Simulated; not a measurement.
The numbers below are computed, except where a source is named.
All-electron atom: Es XXIV in [Xe] 4f14 5d8. Level of theory: scalar-relativistic Kohn-Sham, PBE, spin-unpolarised, spherical densities, finite nucleus; Fermi nuclear charge, rms radius 5.85 fm (estimated from 0.836 A^(1/3) + 0.57 fm) (a radial shooting solver on a logarithmic mesh with Libxc functionals).

Normalised radial functions P(r) = r R(r), r in bohr:

r	4s	4f	5s
0.001287	0.4270	0.0000	0.2296
0.001475	0.4577	0.0000	0.2461
0.001676	0.4867	0.0000	0.2617
0.001921	0.5172	0.0000	0.2781
0.002183	0.5449	0.0000	0.2929
0.002501	0.5722	0.0000	0.3076
0.002842	0.5950	0.0000	0.3197
0.003256	0.6147	0.0000	0.3302
0.003731	0.6279	0.0000	0.3372
0.00424	0.6327	0.0000	0.3397
0.004858	0.6275	0.0000	0.3367
0.005521	0.6105	0.0001	0.3274
0.006326	0.5771	0.0001	0.3092
0.00719	0.5287	0.0002	0.2829
0.008237	0.4568	0.0003	0.2439
0.009437	0.3618	0.0005	0.1924
0.01073	0.2501	0.0008	0.1320
0.01229	0.1080	0.0012	0.0553
0.01397	-0.0459	0.0020	-0.0277
0.016	-0.2258	0.0031	-0.1246
0.01819	-0.4031	0.0049	-0.2199
0.02083	-0.5880	0.0078	-0.3188
0.02387	-0.7528	0.0124	-0.4063
0.02713	-0.8708	0.0189	-0.4680
0.03108	-0.9346	0.0294	-0.4994
0.03533	-0.9164	0.0441	-0.4857
0.04047	-0.7957	0.0670	-0.4156
0.046	-0.5783	0.0980	-0.2931
0.0527	-0.2425	0.1447	-0.1069
0.06038	0.1746	0.2099	0.1210
0.06862	0.5953	0.2926	0.3462
0.07862	1.0019	0.4077	0.5558
0.08936	1.2695	0.5449	0.6805
0.1024	1.3507	0.7224	0.6903
0.1164	1.1833	0.9169	0.5570
0.1333	0.7350	1.1446	0.2656
0.1527	0.0600	1.3788	-0.1353
0.1736	-0.6790	1.5857	-0.5328
0.1989	-1.4254	1.7662	-0.8650
0.226	-1.9543	1.8751	-0.9918
0.259	-2.2277	1.9043	-0.8584
0.2943	-2.1884	1.8403	-0.4789
0.3372	-1.8865	1.6779	0.1165
0.3863	-1.4324	1.4370	0.7661
0.4391	-0.9835	1.1669	1.2788
0.503	-0.5797	0.8698	1.5956
0.5717	-0.3095	0.6115	1.6335
0.655	-0.1367	0.3842	1.4313
0.7444	-0.0541	0.2253	1.1029
0.8529	-0.0168	0.1137	0.7239
0.9771	-0.0042	0.0501	0.4069
1.111	-0.0009	0.0201	0.2033
1.272	-0.0001	0.0064	0.0815
1.446	0.0000	0.0018	0.0286
1.657	0.0000	0.0004	0.0075
1.883	0.0000	0.0001	0.0017
2.157	0.0000	0.0000	0.0003

4s: eigenvalue -2379.3 eV, 3 radial nodes at r = 0.0135, 0.0572, 0.154 bohr, <r> = 0.283 bohr, 90 % of the charge inside 0.405 bohr. 4f: eigenvalue -1086.2 eV, 0 radial nodes, <r> = 0.307 bohr, 90 % of the charge inside 0.469 bohr. 5s: eigenvalue -940.38 eV, 4 radial nodes at r = 0.0134, 0.0563, 0.146, 0.329 bohr, <r> = 0.563 bohr, 90 % of the charge inside 0.788 bohr.

Cost: the calculation behind this took 0.15 s of wall time on one thread (processor not recorded).
